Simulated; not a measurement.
Trial structure: WOF4, start shape: pentagonal planar.

```xyz
6

W      0.0238     0.0000     0.0000
O      2.1476     0.0000     0.0000
F      0.7242     2.1557     0.0000
F     -1.8099     1.3323     0.0000
F     -1.8099    -1.3323     0.0000
F      0.7242    -2.1557     0.0000
```
Charge 0, spin multiplicity 1.

**Question.** Does this structure survive relaxation with PBE0/def2-TZVP with def2 ECPs, restricted as run, and what comes out?

**Answer.** After 8 energy evaluations the energy has fallen by 163.5 kcal/mol and the intended bonds are there, in a shape that is pentagonal planar. The end point (C2v): saddle of order 2, 377i, 288i cm⁻¹. The lowest imaginary mode moves mainly O2, F3, F6. The symmetry of the start probably held the run here.
Followed downhill from there, the structure relaxes by a further 166.9 kcal/mol and now the bonds are those of the previous point, in a shape that is square pyramidal, O at the apex (now against before: F–W 1.85 against 1.91/1.94 Å; sorted bond angles differing by up to 52°). The end point (C4v): minimum.

Final geometry:
```xyz
6

W      0.0275     0.0000     0.0469
O      1.0954    -0.0002     1.3317
F      0.6895     1.2612    -1.1303
F     -1.2505     1.2616     0.4823
F     -1.2511    -1.2611     0.4823
F      0.6891    -1.2615    -1.1302
```

Spin–orbit coupling is left out, which matters for heavy atoms. Bonds are judged by distance (1.2 times the sum of covalent radii, 1.32 for bridging hydrogen, 1.5 where pieces are held stiffly; atoms across a flat four-ring of two O, N, S or halogen bridges, and doubly bridged s-block atoms, are not joined).

The first relaxation and Hessian took around 5 core-minutes (rough).
